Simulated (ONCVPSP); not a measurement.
# Building the ONCV potential for rhodium (Rh) (PBE, scalar-relativistic).

ONCVPSP 4.0.1 input, shortened (lines: element, Z, core and valence counts, functional; n l f; lmax; l rc ep ncon nbas qcut; lloc lpopt rc5 dvloc0; l nproj debl; icmod fcfact rcfact), PBE, scalar-relativistic:

```
  Rh 45.00    8    1        4      upf
    1    0    2.00
    2    0    2.00
    2    1    6.00
    3    0    2.00
    3    1    6.00
    3    2   10.00
    4    0    2.00
    4    1    6.00
    4    2    6.00
    2
    0    1.35    0.28    5   10    5.20
    1    1.40    0.02    5    8    6.40
    2    1.20    0.00    3    6    9.40
    4    5    0.85    2.00
    0    2    0.70
    1    2    0.40
    2    1    2.40
    3    5.25    1.55
```

Task: Is a potential produced?

Result: No. ONCVPSP 4.0.1 stopped with "optimize: ERROR ps0norm > uunorm, code will stop": the continuity conditions at rc already need more norm inside rc than the all-electron wave has, so norm conservation cannot be met. It happened in the s channel.

Cost: the ONCVPSP run behind this lasted 0.52 s of wall time on one thread (processor not recorded). Launch command: `oncvpsp.x < Rh.dat > Rh.out`.
